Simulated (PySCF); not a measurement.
# Relativistic effects on the NMR shieldings of (Me)3Zr-O-SiH3

Cartesian coordinates in Å; atom numbers follow the order of the lines, from 1:
```xyz
18

Zr    0.060    0.182   -0.330
C     0.974   -1.228   -1.783
C    -1.844    0.931   -1.197
C     1.435    1.907   -0.091
O    -0.248   -0.700    1.367
Si   -0.530   -1.462    2.816
H     2.055   -1.366   -1.596
H     0.867   -0.829   -2.810
H     0.506   -2.228   -1.769
H    -2.153    1.887   -0.735
H    -2.684    0.223   -1.082
H    -1.715    1.116   -2.280
H     1.177    2.690   -0.830
H     1.410    2.376    0.909
H     2.480    1.602   -0.288
H     0.762   -1.920    3.409
H    -1.195   -0.519    3.764
H    -1.415   -2.646    2.603
```

Method: GIAO shieldings at PBE0/pcSseg-1 (x2c-TZVPall-2c with s functions decontracted on Zr, pcSseg-1 with s functions decontracted on Si), gas phase, finite nuclei, structure from PBE0-D3(BJ)/def2-SVP; PySCF integrals, density fitting.

Equivalent atoms are averaged.

Isotropic shieldings, scalar-relativistic X2C:
```
                           atoms  σ (ppm)
                             Zr1     -244
                             Si6    391.1
                              O5     76.0
                        C2/C3/C4    145.5
H7/H8/H9/H10/H11/H12/H13/H14/H15    30.49
                     H16/H17/H18    26.01
```

Task: Give the shieldings of the two-component calculation and the changes.

Result: 
| atoms | place against the nearest atom past Zn | spin change | σ, full (ppm) |
| --- | --- | --- | --- |
| Zr1 | itself | +372 | 128 |
| Si6 | 2 bonds away | +14.5 | 405.6 |
| O5 | bonded | -7.4 | 68.7 |
| C2/C3/C4 | bonded | -9.4 | 136.1 |
| H7/H8/H9/H10/H11/H12/H13/H14/H15 | 2 bonds away | +0.08 | 30.57 |
| H16/H17/H18 | 3 bonds away | -0.12 | 25.89 |

Spin change: spin–orbit X2C less spin-free X2C; at a heavy nucleus it also holds the spin-dependent field terms, which shield all compounds of the element alike (a few ppm at F already). Among H and C the largest spin change is at C2/C3/C4 (bonded): deshielded by 9.4 ppm, so its chemical shift rises against a spin-free estimate.

Task: How much does spin–orbit coupling lower the total energy, and what happens to the HOMO–LUMO gap?

Result: With screened-nuclear spin–orbit coupling the energy falls by 5.2 eV, nearly all of it in the cores of the heavy atoms; the gap goes from 6.57 to 6.56 eV.

Time and hardware: of two timed runs behind this (inputs of 18 atoms), the shorter took 77 s of wall time and the longer 3.9 min, on one thread of AMD EPYC 7B13. The hosts were shared with other jobs.
